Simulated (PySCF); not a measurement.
Compound: C₅H₂O₃.
SMILES: `O=C1C=CC(=O)C1=O`

Method used: PySCF, CAM-B3LYP/def2-SV(P) geometry optimisation, gas phase.

Take the most abundant isotopes and a rigid rotor. 

Task: What are A, B and C (MHz)?

Result: Ia = 139.60, Ib = 230.99, Ic = 370.59 u·Å²; 505379 MHz·u·Å²/I gives A = 3620, B = 2188, C = 1364 MHz.

Task: What kind of rotor is it?

Result: An asymmetric top. Ray's parameter κ = (2B − A − C)/(A − C) = -0.270; −1 is the prolate and +1 the oblate limit.

Task: What does the inertial defect say?

Result: Planar: Δ = Ic − Ia − Ib = 0.00 u·Å². For a rigid frame Δ = −2 Σ m c², so it vanishes when all atoms lie in the ab plane; here none is more than 0.01 Å from it.

Task: List the rotational levels J(Ka,Kc) to J = 3 (MHz).

Result: Above 0(0,0):
J = 1: 1(0,1) 3552, 1(1,1) 4984, 1(1,0) 5808
J = 2: 2(0,2) 10388, 2(1,2) 11263, 2(1,1) 13735, 2(2,1) 18032, 2(2,0) 18299
J = 3: 3(0,3) 20120, 3(1,3) 20535, 3(1,2) 25423, 3(2,2) 28687, 3(2,1) 29877, 3(3,1) 38056, 3(3,0) 38113

Task: Predict some low-J microwave lines.

Result: The dipole components are |μa| = 0.00 D, |μb| = 4.31 D, |μc| = 0.00 D; the symmetry axis of this C2v structure is b, so μa and μc vanish by symmetry and there are no a-type or c-type lines. Some lines, for components of 0.1 D or more:

```csv
type,branch,"J(Ka,Kc)",MHz,lower level (cm⁻¹)
b,Q,"5(2,3) ← 5(1,4)",6748,1.958
b,R,"2(1,2) ← 1(0,1)",7711,0.118
b,Q,"3(3,1) ← 3(2,2)",9369,0.957
b,Q,"4(3,2) ← 4(2,3)",9986,1.424
b,R,"3(1,3) ← 2(0,2)",10147,0.347
b,Q,"4(4,1) ← 4(3,2)",12573,1.757
b,R,"4(2,3) ← 3(1,2)",17258,0.848
b,R,"5(2,4) ← 4(1,3)",19296,1.353
b,R,"3(3,1) ← 2(2,0)",19757,0.610
b,R,"5(3,2) ← 4(2,3)",29527,1.424
b,R,"5(2,3) ← 4(1,4)",32762,1.090
b,R,"5(5,1) ← 4(4,0)",34396,2.176
```

Task: Estimate the classical rotational partition function at 25 K, 50 K and 100 K.

Result: Point group C2v, symmetry number σ = 2; q = (√π/σ)·√((kT/h)³/(ABC)), k/h = 20836.6 MHz/K: 3210 at 25 K, 9070 at 50 K, 25600 at 100 K.

CAM-B3LYP/def2-SV(P) frequencies: not computed here. These are rigid-rotor constants of the computed structure; measured ground-state constants (B0) also hold zero-point vibration.

On one thread, Arm Neoverse V1 (aarch64), shared host, this took 50 s and 0.60 GiB of memory at its peak. These figures are those of the optimisation.
